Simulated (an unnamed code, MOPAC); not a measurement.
C₈H₂₀F₃N₃Sn, SMILES `[N](C)([Sn]([CH2]C(F)(F)F)([N](C)C)[N](C)C)C`, neutral singlet in the gas phase. In the def2 sets core potentials replace the inner electrons of Sn.

Z-matrix (Å, degrees):
```
Sn
N 1 2.0252
C 2 1.4404 1 118.64
H 3 1.1016 2 110.50 1 -32.06
H 3 1.1073 4 107.32 2 120.72
H 3 1.1107 4 107.82 5 114.99
C 2 1.4410 3 114.22 4 -179.93
H 7 1.1009 2 110.23 3 177.92
H 7 1.1073 8 107.71 2 -120.78
H 7 1.1105 8 107.74 9 -115.28
N 1 2.0338 2 103.38 3 173.64
C 11 1.4367 1 122.28 2 142.00
H 12 1.1004 11 111.02 1 -31.66
H 12 1.1077 13 106.38 11 120.19
H 12 1.1120 13 108.01 14 114.16
C 11 1.4395 12 114.49 13 174.88
H 16 1.1019 11 110.70 12 -176.03
H 16 1.1077 17 106.89 11 -120.64
H 16 1.1116 17 107.64 18 -114.48
N 1 2.0371 2 102.19 3 50.89
C 20 1.4370 1 120.58 2 -163.30
H 21 1.1022 20 111.24 1 31.45
H 21 1.1079 22 106.70 20 -120.96
H 21 1.1119 22 107.28 23 -113.97
C 20 1.4401 21 113.92 22 -178.28
H 25 1.1013 20 110.41 21 179.80
H 25 1.1078 26 107.35 20 120.83
H 25 1.1116 26 107.75 27 114.73
C 1 2.1692 2 118.22 3 -64.87
H 29 1.0987 1 110.10 2 -158.82
H 29 1.0988 30 108.46 13 166.22
C 29 1.4956 30 109.01 31 118.40
F 32 1.3384 29 112.52 30 -56.57
F 32 1.3413 33 106.91 29 123.03
F 32 1.3443 33 106.79 34 114.18
```
Charge 0, multiplicity 1.

All levels are single points at this geometry (PBE0-D3(BJ)/def2-SVP); Pople sets use spherical d functions. Orbital energies aren't observables, and empty levels follow the basis.

AM1 in MOPAC gives dipole (D) = 2.33.

Estimate the dipole (D) from each of these levels: CAM-B3LYP-D3(BJ)/def2-SVP in the unnamed code; PBE-D3(BJ)/def2-SVP in the unnamed code; PBE0-D3(BJ)/def2-SVP in the unnamed code; PM3 in MOPAC; PM6 in MOPAC; PM7 in MOPAC.


| level | dipole (D) |
|---|---|
| CAM-B3LYP-D3(BJ)/def2-SVP in the unnamed code | 2.17 |
| PBE-D3(BJ)/def2-SVP in the unnamed code | 1.90 |
| PBE0-D3(BJ)/def2-SVP in the unnamed code | 2.15 |
| PM3 in MOPAC | 2.29 |
| PM6 in MOPAC | 3.00 |
| PM7 in MOPAC | 3.12 |
